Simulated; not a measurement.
Several starts with the same atoms were relaxed. [NbO2Cl2]−. Multiplicity 1 throughout.

Level of theory: PBE0-D3(BJ)/def2-TZVPD with def2 ECPs, restricted as run.

```json
[
 {"": "A", "start": "seesaw, trans Cl/Cl", "first stationary point": "minimum", "final structure": "same bonds, tetrahedral", "point group": "C2v", "ΔE (kcal/mol)": "0.0"},
 {"": "B", "start": "tetrahedral", "first stationary point": "minimum", "final structure": "same bonds, tetrahedral", "point group": "C2v", "ΔE (kcal/mol)": "0.0"},
 {"": "C", "start": "trigonal monopyramidal, O at the apex", "first stationary point": "minimum", "final structure": "same bonds, tetrahedral", "point group": "C2v", "ΔE (kcal/mol)": "0.0"},
 {"": "D", "start": "square planar, trans Cl/O, Cl/O", "first stationary point": "first-order saddle (C2v; four-coordinate with largest angles of 170° and 170°, trans Cl/O, Cl/O; against the end: Cl–Nb 2.55 against 2.39 Å; sorted bond angles differing by up to 60°)", "final structure": "same bonds, tetrahedral", "point group": "C2v", "ΔE (kcal/mol)": "0.0"},
 {"": "E", "start": "square pyramidal with the centre at the apex", "first stationary point": "first-order saddle (C2v; four-coordinate with largest angles of 170° and 170°, trans Cl/O, Cl/O; against the end: Cl–Nb 2.55 against 2.39 Å; sorted bond angles differing by up to 60°)", "final structure": "same bonds, tetrahedral", "point group": "C2v", "ΔE (kcal/mol)": "0.0"}
]
```

A symmetric start tends to keep its symmetry and may stop on a saddle point; such points were followed down their imaginary modes. ΔE is the electronic energy of the final structure above the lowest one found. Bonds are judged by distance (1.2 times the sum of covalent radii, 1.32 for bridging hydrogen, 1.5 where pieces are held stiffly; atoms across a flat four-ring of two O, N, S or halogen bridges, and doubly bridged s-block atoms, are not joined). These are local relaxations, not a global search.
